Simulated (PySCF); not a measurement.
Geometry (Å), X unknown:
```
atom      x      y      z
  X1   2.74  -0.11   0.25
  C2   0.72   0.09  -0.04
  N3  -0.19  -0.82   0.00
  C4  -1.32  -0.10  -0.26
  N5  -1.12   1.18  -0.44
  O6   0.24   1.31  -0.29
  H7  -2.32  -0.53  -0.32
```

Total charge 0, multiplicity 1, PBE0-D3(BJ)/def2-SVP geometry.

GIAO shieldings of the other atoms, PBE0, dyall-v2z on X and pcJ-1 elsewhere, two-component X2C with screened spin–orbit coupling, gas phase (PySCF).

```json
{"atoms": "O6", "spin-free (ppm)": "-109.7", "with spin–orbit (ppm)": "-106.5"}
{"atoms": "N3", "spin-free (ppm)": "-30.6", "with spin–orbit (ppm)": "-32.6"}
{"atoms": "N5", "spin-free (ppm)": "-162.2", "with spin–orbit (ppm)": "-160.0"}
{"atoms": "C2", "spin-free (ppm)": "5.8", "with spin–orbit (ppm)": "64.2"}
{"atoms": "C4", "spin-free (ppm)": "19.5", "with spin–orbit (ppm)": "20.2"}
{"atoms": "H7", "spin-free (ppm)": "22.96", "with spin–orbit (ppm)": "23.07"}
```

The difference holds spin–orbit coupling.

What is X, and roughly what is its own shielding with spin–orbit coupling?

Answers

X is iodine (I); σ = 4681 ppm at X1. The compound is SMILES Ic1ncno1, C$_{2}$HIN$_{2}$O.

Of two timed runs behind this (PBE0/pcJ-1 I:dyall-v2z NMR shielding; inputs of 7 atoms), the shorter took 63 s of wall time and the longer 3.3 min, on one thread of AMD EPYC 7R13. The hosts were shared, so the times are rough.
